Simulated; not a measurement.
Results of a calculation; reference values are marked as such.
Problem. Numerical settings for the berkelium ion Bk+, [Rn] 5f9 7s1. Code: a radial shooting solver on a logarithmic mesh with Libxc functionals. Model: scalar-relativistic Kohn-Sham, PBE, spin-polarised, spherical densities, point nucleus; open shells are filled with parallel spins first (spin-orbit coupling, left out, can overturn this in heavy ions). The defaults (mesh step 0.008 in ln r, mesh end at 40 bohr or more with all orbitals vanishing there, Anderson mixing 0.5 over 9 steps, residual threshold near 1e-9 with the energy settled to 1e-9 hartree or 1e-11 of itself, here a cap of 62 iterations) give E = -32077.348 hartree and 5f at -8.357 eV in 15 iterations. Run on one thread of a shared host, so times are rough (Intel(R) Xeon(R) Platinum 8559C): 0.45 s of CPU time, 0.45 s wall, 15 iterations on 2686 mesh points. One setting is changed at a time: mesh step in ln r 0.2; mesh step in ln r 0.03; mesh step in ln r 0.003; mesh end (bohr) 2; mesh end (bohr) 20; residual threshold 1e-13; residual threshold 0.1; mixing 1.5; linear mixing, mixing 0.5; linear mixing, mixing 0.8; mixing history 3; iteration cap 2. Which runs fail to converge, and which converge to a wrong energy?

Solution. Not converged within the cap: mesh step in ln r 0.2; linear mixing, mixing 0.8; iteration cap 2. Settled on a wrong energy, with an occupied level pushed above zero by the early mesh end: mesh end (bohr) 2 (+19.5 hartree). Apart from these: no run marked as converged misses the energy by more than 1 mhartree.
